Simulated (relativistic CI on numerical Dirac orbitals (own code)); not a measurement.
# Inner-shell lines of No90+

Method of calculation: Dirac-Coulomb-Breit CI, separate exchange-only KLI orbitals for each configuration, model QED, valence Slater integrals scaled by 0.85 (own radial code, finite nucleus).

CI space (outside the closed core 1s2 2p6): 2s²3s², 2s3s²3p, 2s3s²4p, 2s²3s3p, 2s3s3p², 2s3s3p4p. Levels of other configurations are missing.

The table holds the strongest lines. The upper levels have an inner-shell vacancy. Auger decay, open to those above the ionisation limit, is not computed, and radiative decays to configurations outside the model are missing too. Absolute energies can be off by a few tenths of a per cent, and at this charge the scaling can make term splittings too narrow, so close lines can change order. LS names give the leading component, which can be well under half, for lower levels too. Brackets number the levels in order of energy.

| E (eV) | Upper | Lower | A (s⁻¹) | gA (s⁻¹) |
| --- | --- | --- | --- | --- |
| 23109.9 | 2s3s3p² ⁵P2 [12] | 2s²3s3p ³P°2 [4] | 9.24e+14 | 4.62e+15 |
| 23111.1 | 2s3s3p² ³D2 [15] | 2s²3s3p ¹P°1 [5] | 6.58e+14 | 3.29e+15 |
| 23114.4 | 2s3s3p² ⁵P1 [8] | 2s²3s3p ³P°1 [3] | 2.00e+15 | 5.99e+15 |
| 23132.5 | 2s3s3p² ³D3 [13] | 2s²3s3p ³P°2 [4] | 2.01e+15 | 1.40e+16 |
| 23133.2 | 2s3s3p² ¹P1 [17] | 2s²3s3p ¹P°1 [5] | 1.75e+15 | 5.24e+15 |
| 23133.3 | 2s3s²3p ³P°1 [6] | 2s²3s² ¹S0 [1] | 2.03e+15 | 6.10e+15 |
| 23136.6 | 2s3s3p² ⁵P1 [8] | 2s²3s3p ³P°0 [2] | 1.01e+15 | 3.04e+15 |
| 23137.7 | 2s3s3p² ³P1 [14] | 2s²3s3p ³P°2 [4] | 1.59e+15 | 4.77e+15 |
| 23160.9 | 2s3s3p² ³D2 [15] | 2s²3s3p ³P°2 [4] | 7.91e+14 | 3.96e+15 |
| 23161.1 | 2s3s3p² ¹D2 [19] | 2s²3s3p ¹P°1 [5] | 1.29e+15 | 6.46e+15 |
| 23170.1 | 2s3s3p² ³P0 [9] | 2s²3s3p ³P°1 [3] | 2.91e+15 | 2.91e+15 |
| 24959.6 | 2s3s3p² ³P1 [14] | 2s²3s3p ³P°0 [2] | 1.14e+15 | 3.41e+15 |
| 24960.5 | 2s3s3p² ³D2 [15] | 2s²3s3p ³P°1 [3] | 1.34e+15 | 6.70e+15 |
| 24982.6 | 2s3s3p² ¹P1 [17] | 2s²3s3p ³P°1 [3] | 1.10e+15 | 3.30e+15 |
| 24983.2 | 2s3s²3p ¹P°1 [11] | 2s²3s² ¹S0 [1] | 1.53e+15 | 4.60e+15 |
| 24984.3 | 2s3s3p² ¹P1 [23] | 2s²3s3p ¹P°1 [5] | 1.96e+15 | 5.87e+15 |
| 24993.0 | 2s3s3p² ³P2 [21] | 2s²3s3p ³P°2 [4] | 2.00e+15 | 9.99e+15 |
| 30267.5 | 2s3s3p4p ³D2 [30] | 2s²3s3p ³P°1 [3] | 7.23e+14 | 3.61e+15 |
| 30306.3 | 2s3s3p4p ³D3 [45] | 2s²3s3p ³P°2 [4] | 7.47e+14 | 5.23e+15 |
| 31053.9 | 2s3s3p4p ³D3 [54] | 2s²3s3p ³P°2 [4] | 4.18e+14 | 2.93e+15 |

Time and hardware: the calculation behind this took 0.28 s of wall time on one thread (processor not recorded).
